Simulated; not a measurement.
The numbers below are computed, except where a source is named.
Ir3+, 74 electrons, occupied as [Xe] 4f14 5d6 (the NIST ground configuration).

Code: a radial shooting solver on a logarithmic mesh with Libxc functionals. Model: scalar-relativistic Kohn-Sham, r2SCAN, spin-unpolarised, spherical densities, finite nucleus; meta-GGA in the generalised Kohn-Sham scheme; Fermi nuclear charge, rms radius 5.4032 fm.

Energy parts (Ry):
total: -35647.9145
kinetic: 39617.7369
electron-nucleus: -88274.1245
Hartree: 13699.8068
exchange-correlation: -691.3337

Orbitals (lengths in bohr, moments of r in powers of bohr):
1s: occ. 2; eigenvalue (Ry) -5602.851; <r^2> 0.0004197; <r^4> 4.817e-07
2s: occ. 2; eigenvalue (Ry) -984.0972; <r^2> 0.006417; <r^4> 0.00007129
2p: occ. 6; eigenvalue (Ry) -855.1605; <r^2> 0.005365; <r^4> 0.00005710
3s: occ. 2; eigenvalue (Ry) -232.7489; <r^2> 0.04141; <r^4> 0.002585
3p: occ. 6; eigenvalue (Ry) -194.8731; <r^2> 0.04239; <r^4> 0.002820
3d: occ. 10; eigenvalue (Ry) -153.0739; <r^2> 0.03518; <r^4> 0.002178
4s: occ. 2; eigenvalue (Ry) -51.94897; <r^2> 0.2022; <r^4> 0.05908
4p: occ. 6; eigenvalue (Ry) -39.47234; <r^2> 0.2304; <r^4> 0.07873
4d: occ. 10; eigenvalue (Ry) -24.06116; <r^2> 0.2645; <r^4> 0.1118
5s: occ. 2; eigenvalue (Ry) -9.67550; <r^2> 1.075; <r^4> 1.682
4f: occ. 14; eigenvalue (Ry) -6.96340; <r^2> 0.3499; <r^4> 0.2624
5p: occ. 6; eigenvalue (Ry) -6.43582; <r^2> 1.432; <r^4> 3.078
5d: occ. 6; eigenvalue (Ry) -2.71543; <r^2> 2.722; <r^4> 12.39
6s: occ. 0; eigenvalue (Ry) -2.25701; <r^2> 6.389; <r^4> 58.83
6p: occ. 0; eigenvalue (Ry) -1.59518; <r^2> 9.626; <r^4> 134.0

The highest occupied level is 5d at -36.945 eV. Summed over all electrons, <r^2> = 37.14 bohr^2, which gives a Langevin (diamagnetic) susceptibility term of -29.4 x 10^-6 cm^3/mol. For comparison, the ionisation energy in NIST's Atomic Spectra Database is 40 eV (theoretical). In exact Kohn-Sham theory the highest level is minus the ionisation energy, but local and semilocal functionals leave it too shallow, through self-interaction and a potential that decays too fast; potentials with the right tail come closer. The density falls to 0.001 e/bohr^3 at r = 3.35 bohr. The electron density at the nucleus is 1.947e+06 e/bohr^3 (large components only).

Beside tabulated values, note that spin-unpolarised runs miss the spin-polarisation part of the exchange energy of open shells.

The run behind this took 0.09 s of wall time on one thread (processor not recorded).
